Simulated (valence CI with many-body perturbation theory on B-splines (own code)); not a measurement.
Questions on Hs XXXVIII

Method: valence CI with perturbative core correlation (CI+MBPT): three valence electrons over a frozen Dirac-Fock core [Xe] 4f14, radial functions for each j: 7 s, 7 p, 8 d, 6 f, 4 g, 1 h, with the one-electron correlation potential Σ1 (screened to all orders), the two-electron term Σ2, the three-electron term Σ3, Breit, model QED; selected single and double excitations, second order for the rest, scaled by the run's own slope (own B-spline code, finite nucleus).

The last digits are not significant, and no measured levels were compared; by estimate large intervals hold to a few tenths of a per cent, small ones and those within an open d or f shell to about a per cent. Only levels of the ground parity were solved; by the run's estimate the other parity begins above the list, which can be wrong where configurations are misplaced.

Levels are named by their leading jj configuration (3d3/2^4 stands for four electrons in 3d with j = 3/2), which in mixed levels can hold well under half, so a name can repeat and another be missing.

Rates and lifetimes use the calculated energies. Strong lines usually hold to 10 to 20 %, long lifetimes can be off by a factor of two.

Question: What is the ground level?

Answer: (5d3/2^3) J=3/2, composition 41 % 5d3 2D + 41 % 5d3 4F + 12 % 5d3 2P, g = 0.750.

Question: How well does LS coupling describe the low levels?

Answer: Among the lowest 19 levels the leading LS term, summed over configurations, holds 57 % on average. For single configurations the figures are 57 % in LS and 99 % in jj coupling. Terms mix most in the J = 3/2 level at 31.21 eV, where the leading one holds 38 %.

Question: Name the longest-lived excited levels whose lifetime is computed, and their main decay.

Answer: (5d3/2^2 5d5/2) J=9/2 at 32.90 eV lives 8990 s, mostly by E2 to (5d3/2^2 5d5/2) J=5/2.

Question: What is the ionisation energy?

Answer: 1295.8 eV; NIST lists 1294 ± 4 eV (theoretical).

Time and hardware: the calculation behind this needed 61 s (wall time) on one thread of Arm Neoverse V1. The host was shared, so the time is rough.
